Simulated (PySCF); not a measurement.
PySCF job for 1-hydroxysilylpropan-2-one (C₃H₈O₂Si), SMILES O=C(C)C[SiH2]O, HF/def2-TZVP. Geometry: PBE0-D3(BJ)/def2-SVP. One conformer was computed; it need not be the lowest.

```python
import numpy as np
from pyscf import gto, scf, dft, lo
from pyscf.data import radii
from pyscf.prop.polarizability import rks as pol

mol = gto.M(
    atom='''
    C     2.54374122    0.13745545   -0.23787365
    C     1.10749948    0.51279736   -0.00691113
    O     0.57915902    1.41335934   -0.63348999
    C     0.32647390   -0.28459829    0.99974810
    Si   -1.25472685   -0.94879552    0.17375744
    O    -2.02077410    0.35967151   -0.49097085
    H     2.60447872   -0.91931406   -0.54470767
    H     2.98260913    0.77793486   -1.01251095
    H     3.11463348    0.22929625    0.69962554
    H     0.92266659   -1.07216116    1.48323768
    H    -0.03381168    0.40959880    1.77844458
    H    -0.85882269   -1.97571533   -0.84080421
    H    -2.13297244   -1.58725252    1.19310250
    H    -1.36597231    1.04257639   -0.72308470
    ''',
    basis='def2-TZVP',
    charge=0,
    spin=0,
    max_memory=1600,
    verbose=4,
)
mf = scf.RHF(mol).density_fit(auxbasis='def2-universal-jkfit')
mf.conv_tol = 1e-10
mf.max_cycle = 100
mf.kernel()
mf.analyze()

# [left out here: the lines that compute and print the populations, bond orders and multipoles]
```

Log of the run:

```
PySCF version 2.14.0

[INPUT] verbose = 4
[INPUT] num. atoms = 14
[INPUT] num. electrons = 56
[INPUT] charge = 0
[INPUT] spin (= nelec alpha-beta = 2S) = 0
[INPUT] symmetry False subgroup None
[INPUT] Mole.unit = angstrom
[INPUT] Symbol           X                Y                Z      unit          X                Y                Z       unit  Magmom
[INPUT]  1 C      2.543741220000   0.137455450000  -0.237873650000 AA    4.806974237567   0.259753154829  -0.449516050751 Bohr   0.0
[INPUT]  2 C      1.107499480000   0.512797360000  -0.006911130000 AA    2.092870700298   0.969046567800  -0.013060142911 Bohr   0.0
[INPUT]  3 O      0.579159020000   1.413359340000  -0.633489990000 AA    1.094451930371   2.670862068196  -1.197122583753 Bohr   0.0
[INPUT]  4 C      0.326473900000  -0.284598290000   0.999748100000 AA    0.616946257819  -0.537812823620   1.889250102554 Bohr   0.0
[INPUT]  5 Si    -1.254726850000  -0.948795520000   0.173757440000 AA   -2.371090107638  -1.792963681014   0.328353973706 Bohr   0.0
[INPUT]  6 O     -2.020774100000   0.359671510000  -0.490970850000 AA   -3.818709608614   0.679680648709  -0.927800441645 Bohr   0.0
[INPUT]  7 H      2.604478720000  -0.919314060000  -0.544707670000 AA    4.921751478058  -1.737251795862  -1.029348314250 Bohr   0.0
[INPUT]  8 H      2.982609130000   0.777934860000  -1.012510950000 AA    5.636314392327   1.470083828152  -1.913368393623 Bohr   0.0
[INPUT]  9 H      3.114633480000   0.229296250000   0.699625540000 AA    5.885804255601   0.433307113890   1.322100660351 Bohr   0.0
[INPUT] 10 H      0.922666590000  -1.072161160000   1.483237680000 AA    1.743587159386  -2.026090953796   2.802912992835 Bohr   0.0
[INPUT] 11 H     -0.033811680000   0.409598800000   1.778444580000 AA   -0.063894815011   0.774029552950   3.360773183917 Bohr   0.0
[INPUT] 12 H     -0.858822690000  -1.975715330000  -0.840804210000 AA   -1.622939673662  -3.733560873805  -1.588889681281 Bohr   0.0
[...]
MO #238 energy= 24.1026113394408   occ= 0
MO #239 energy= 45.1147230172008   occ= 0
MO #240 energy= 45.4670369476333   occ= 0
 ** Mulliken pop on meta-lowdin orthogonal AOs  **
 ** Mulliken pop  **
pop of  0 C 1s            1.99999
pop of  0 C 2s            1.03376
pop of  0 C 3s            0.00269
pop of  0 C 4s            0.00188
pop of  0 C 5s            0.00006
pop of  0 C 2px           1.02857
pop of  0 C 2py           1.11371
pop of  0 C 2pz           1.11756
pop of  0 C 3px           0.00400
pop of  0 C 3py           0.00287
pop of  0 C 3pz           0.00237
pop of  0 C 4px           0.00065
pop of  0 C 4py           0.00068
pop of  0 C 4pz           0.00061
pop of  0 C 3dxy          0.00085
pop of  0 C 3dyz          0.00152
pop of  0 C 3dz^2         0.00243
pop of  0 C 3dxz          0.00154
pop of  0 C 3dx2-y2       0.00306
pop of  0 C 4dxy          0.00044
pop of  0 C 4dyz          0.00019
pop of  0 C 4dz^2         0.00010
pop of  0 C 4dxz          0.00050
pop of  0 C 4dx2-y2       0.00021
pop of  0 C 4f-3          0.00052
pop of  0 C 4f-2          0.00019
pop of  0 C 4f-1          0.00027
pop of  0 C 4f+0          0.00013
pop of  0 C 4f+1          0.00085
pop of  0 C 4f+2          0.00055
pop of  0 C 4f+3          0.00025
pop of  1 C 1s            1.99999
pop of  1 C 2s            0.93750
pop of  1 C 3s            0.00682
pop of  1 C 4s            0.00055
pop of  1 C 5s            0.00029
pop of  1 C 2px           0.95971
pop of  1 C 2py           0.77986
pop of  1 C 2pz           0.78535
pop of  1 C 3px           0.00437
pop of  1 C 3py           0.00778
pop of  1 C 3pz           0.00550
pop of  1 C 4px           0.00039
pop of  1 C 4py           0.00049
pop of  1 C 4pz           0.00052
pop of  1 C 3dxy          0.00351
pop of  1 C 3dyz          0.00293
pop of  1 C 3dz^2         0.00425
pop of  1 C 3dxz          0.00273
pop of  1 C 3dx2-y2       0.00457
pop of  1 C 4dxy          0.00055
pop of  1 C 4dyz          0.00036
pop of  1 C 4dz^2         0.00021
pop of  1 C 4dxz          0.00043
pop of  1 C 4dx2-y2       0.00053
pop of  1 C 4f-3          0.00040
pop of  1 C 4f-2          0.00085
pop of  1 C 4f-1          0.00050
pop of  1 C 4f+0          0.00030
pop of  1 C 4f+1          0.00031
pop of  1 C 4f+2          0.00030
pop of  1 C 4f+3          0.00054
pop of  2 O 1s            1.99999
pop of  2 O 2s            1.67987
pop of  2 O 3s            0.00836
pop of  2 O 4s            0.00040
pop of  2 O 5s            0.00008
pop of  2 O 2px           1.77369
pop of  2 O 2py           1.48260
pop of  2 O 2pz           1.55551
pop of  2 O 3px           0.00616
pop of  2 O 3py           0.00159
pop of  2 O 3pz           0.00335
pop of  2 O 4px           0.00128
pop of  2 O 4py           0.00042
pop of  2 O 4pz           0.00069
pop of  2 O 3dxy          0.00351
pop of  2 O 3dyz          0.00480
pop of  2 O 3dz^2         0.00225
pop of  2 O 3dxz          0.00231
pop of  2 O 3dx2-y2       0.00290
pop of  2 O 4dxy          0.00016
pop of  2 O 4dyz          0.00026
pop of  2 O 4dz^2         0.00009
pop of  2 O 4dxz          0.00009
pop of  2 O 4dx2-y2       0.00013
pop of  2 O 4f-3          0.00008
pop of  2 O 4f-2          0.00030
pop of  2 O 4f-1          0.00010
pop of  2 O 4f+0          0.00012
pop of  2 O 4f+1          0.00007
pop of  2 O 4f+2          0.00014
pop of  2 O 4f+3          0.00020
pop of  3 C 1s            1.99999
pop of  3 C 2s            1.06625
pop of  3 C 3s            0.00173
pop of  3 C 4s            0.00355
pop of  3 C 5s            0.00024
pop of  3 C 2px           1.18925
pop of  3 C 2py           1.11670
pop of  3 C 2pz           1.10514
pop of  3 C 3px           0.00265
pop of  3 C 3py           0.00278
pop of  3 C 3pz           0.00251
pop of  3 C 4px           0.00188
pop of  3 C 4py           0.00109
pop of  3 C 4pz           0.00102
pop of  3 C 3dxy          0.00227
pop of  3 C 3dyz          0.00233
pop of  3 C 3dz^2         0.00080
pop of  3 C 3dxz          0.00203
pop of  3 C 3dx2-y2       0.00107
pop of  3 C 4dxy          0.00044
pop of  3 C 4dyz          0.00063
pop of  3 C 4dz^2         0.00021
pop of  3 C 4dxz          0.00040
pop of  3 C 4dx2-y2       0.00049
pop of  3 C 4f-3          0.00020
pop of  3 C 4f-2          0.00146
pop of  3 C 4f-1          0.00028
pop of  3 C 4f+0          0.00003
pop of  3 C 4f+1          0.00008
pop of  3 C 4f+2          0.00036
pop of  3 C 4f+3          0.00018
pop of  4 Si 1s           2.00000
pop of  4 Si 2s           1.99989
pop of  4 Si 3s           0.92748
pop of  4 Si 4s           0.00405
pop of  4 Si 5s           0.00010
pop of  4 Si 2px          1.99999
pop of  4 Si 2py          1.99999
pop of  4 Si 2pz          2.00000
pop of  4 Si 3px          0.61511
pop of  4 Si 3py          0.58539
pop of  4 Si 3pz          0.70081
pop of  4 Si 4px          0.01035
pop of  4 Si 4py          0.01035
pop of  4 Si 4pz          0.00957
pop of  4 Si 5px          0.00101
pop of  4 Si 5py          0.00110
pop of  4 Si 5pz          0.00070
pop of  4 Si 6px          0.00002
pop of  4 Si 6py          0.00002
pop of  4 Si 6pz          0.00001
pop of  4 Si 3dxy         0.00931
pop of  4 Si 3dyz         0.01671
pop of  4 Si 3dz^2        0.00767
pop of  4 Si 3dxz         0.01179
pop of  4 Si 3dx2-y2      0.00912
pop of  4 Si 4dxy         0.00316
pop of  4 Si 4dyz         0.00328
pop of  4 Si 4dz^2        0.00065
pop of  4 Si 4dxz         0.00266
pop of  4 Si 4dx2-y2      0.00188
pop of  4 Si 4f-3         0.00033
pop of  4 Si 4f-2         0.00120
pop of  4 Si 4f-1         0.00072
pop of  4 Si 4f+0         0.00027
pop of  4 Si 4f+1         0.00021
pop of  4 Si 4f+2         0.00106
pop of  4 Si 4f+3         0.00050
pop of  5 O 1s            1.99999
pop of  5 O 2s            1.64006
pop of  5 O 3s            0.00173
pop of  5 O 4s            0.00163
pop of  5 O 5s            0.00008
pop of  5 O 2px           1.74108
pop of  5 O 2py           1.55433
pop of  5 O 2pz           1.84716
pop of  5 O 3px           0.00348
pop of  5 O 3py           0.00371
pop of  5 O 3pz           0.00643
pop of  5 O 4px           0.00241
pop of  5 O 4py           0.00248
pop of  5 O 4pz           0.00162
pop of  5 O 3dxy          0.00534
pop of  5 O 3dyz          0.00141
pop of  5 O 3dz^2         0.00254
pop of  5 O 3dxz          0.00288
pop of  5 O 3dx2-y2       0.00212
pop of  5 O 4dxy          0.00033
pop of  5 O 4dyz          0.00024
pop of  5 O 4dz^2         0.00031
pop of  5 O 4dxz          0.00024
pop of  5 O 4dx2-y2       0.00028
pop of  5 O 4f-3          0.00006
pop of  5 O 4f-2          0.00024
pop of  5 O 4f-1          0.00020
pop of  5 O 4f+0          0.00015
pop of  5 O 4f+1          0.00008
pop of  5 O 4f+2          0.00009
pop of  5 O 4f+3          0.00021
pop of  6 H 1s            0.87707
pop of  6 H 2s            0.00444
pop of  6 H 3s            0.00186
pop of  6 H 2px           0.00008
pop of  6 H 2py           0.00116
pop of  6 H 2pz           0.00015
pop of  7 H 1s            0.86993
pop of  7 H 2s            0.00592
pop of  7 H 3s            0.00216
pop of  7 H 2px           0.00024
pop of  7 H 2py           0.00046
pop of  7 H 2pz           0.00065
pop of  8 H 1s            0.87630
pop of  8 H 2s            0.00454
pop of  8 H 3s            0.00187
pop of  8 H 2px           0.00054
pop of  8 H 2py           0.00003
pop of  8 H 2pz           0.00081
pop of  9 H 1s            0.88668
pop of  9 H 2s            0.00385
pop of  9 H 3s            0.00173
pop of  9 H 2px           0.00033
pop of  9 H 2py           0.00065
pop of  9 H 2pz           0.00036
pop of  10 H 1s           0.85992
pop of  10 H 2s           0.00453
pop of  10 H 3s           0.00191
pop of  10 H 2px          0.00019
pop of  10 H 2py          0.00041
pop of  10 H 2pz          0.00067
pop of  11 H 1s           1.16246
pop of  11 H 2s           0.00290
pop of  11 H 3s           0.00170
pop of  11 H 2px          0.00040
pop of  11 H 2py          0.00265
pop of  11 H 2pz          0.00310
pop of  12 H 1s           1.14206
pop of  12 H 2s           0.00327
pop of  12 H 3s           0.00112
pop of  12 H 2px          0.00232
pop of  12 H 2py          0.00103
pop of  12 H 2pz          0.00262
pop of  13 H 1s           0.61312
pop of  13 H 2s           0.00799
pop of  13 H 3s           0.00525
pop of  13 H 2px          0.00136
pop of  13 H 2py          0.00143
pop of  13 H 2pz          0.00144
 [note: PySCF takes these on meta-Lowdin orbitals]
 ** Mulliken atomic charges  **
charge of    0C =     -0.32302
charge of    1C =      0.48760
charge of    2O =     -0.53151
charge of    3C =     -0.50804
charge of    4Si =      1.06356
charge of    5O =     -0.82294
charge of    6H =      0.11524
charge of    7H =      0.12064
charge of    8H =      0.11593
charge of    9H =      0.10640
charge of   10H =      0.13235
charge of   11H =     -0.17321
charge of   12H =     -0.15242
charge of   13H =      0.36942
Dipole moment(X, Y, Z, Debye):  3.26912, -1.87267,  1.90966
Mulliken charges [-0.3526  0.3923 -0.5137 -0.4104  0.6472 -0.6663  0.1279  0.1419  0.13
  0.1276  0.1411 -0.0814 -0.0657  0.3822] spin [0. 0. 0. 0. 0. 0. 0. 0. 0. 0. 0. 0. 0. 0.]
lowdin charges [-0.2365 -0.3226  0.0394 -0.3327  0.2693 -0.1809  0.1322  0.1287  0.1311
  0.137   0.159  -0.0608 -0.0536  0.1903] spin [0. 0. 0. 0. 0. 0. 0. 0. 0. 0. 0. 0. 0. 0.]
meta_lowdin charges [-0.323   0.4876 -0.5315 -0.508   1.0636 -0.8229  0.1152  0.1206  0.1159
  0.1064  0.1324 -0.1732 -0.1524  0.3694] spin [0. 0. 0. 0. 0. 0. 0. 0. 0. 0. 0. 0. 0. 0.]
IAO charges [-0.4108  0.4947 -0.528  -0.6211  1.2275 -0.8747  0.143   0.1519  0.1438
  0.1344  0.1618 -0.2142 -0.1906  0.3821] spin [0. 0. 0. 0. 0. 0. 0. 0. 0. 0. 0. 0. 0. 0.]
bond order C1-C2: Mayer 0.996, Wiberg (Lowdin) 1.246
bond order C1-O3: Mayer -0.020, Wiberg (Lowdin) 0.162
bond order C2-O3: Mayer 1.840, Wiberg (Lowdin) 2.568
bond order C1-C4: Mayer -0.020, Wiberg (Lowdin) 0.137
bond order C2-C4: Mayer 0.978, Wiberg (Lowdin) 1.231
bond order O3-C4: Mayer -0.006, Wiberg (Lowdin) 0.164
bond order C2-Si5: Mayer 0.043, Wiberg (Lowdin) 0.169
bond order C4-Si5: Mayer 0.907, Wiberg (Lowdin) 1.040
bond order Si5-O6: Mayer 1.106, Wiberg (Lowdin) 1.641
bond order C1-H7: Mayer 0.963, Wiberg (Lowdin) 0.888
bond order C1-H8: Mayer 0.986, Wiberg (Lowdin) 0.900
bond order C1-H9: Mayer 0.963, Wiberg (Lowdin) 0.890
bond order C4-H10: Mayer 0.960, Wiberg (Lowdin) 0.856
bond order C4-H11: Mayer 0.940, Wiberg (Lowdin) 0.825
bond order Si5-H12: Mayer 0.964, Wiberg (Lowdin) 0.937
bond order Si5-H13: Mayer 0.971, Wiberg (Lowdin) 0.938
bond order Si5-H14: Mayer 0.027, Wiberg (Lowdin) 0.113
bond order O6-H14: Mayer 0.819, Wiberg (Lowdin) 0.973
dipole / D [ 3.2691 -1.8727  1.9097] traceless quadrupole (Buckingham) / D A [[ 0.1578 -0.6338 -0.4285]
 [-0.6338 -2.2558  2.0853]
 [-0.4285  2.0853  2.098 ]]
ESP charges [-0.6476  0.9001 -0.6256 -0.8297  0.8567 -0.741   0.1784  0.1811  0.1756
  0.1948  0.221  -0.1784 -0.1414  0.4558]
Isotropic polarizability 61.057045645
Polarizability anisotropy 10.1885201505
 [note: both in bohr^3. PySCF forms this anisotropy from the diagonal elements alone; the off-diagonal ones (xy 2.20, xz -1.25, yz -4.11) are left out, so the true, rotation-invariant anisotropy is larger]
```

The run converged.

Cost: roughly 40 core-seconds.
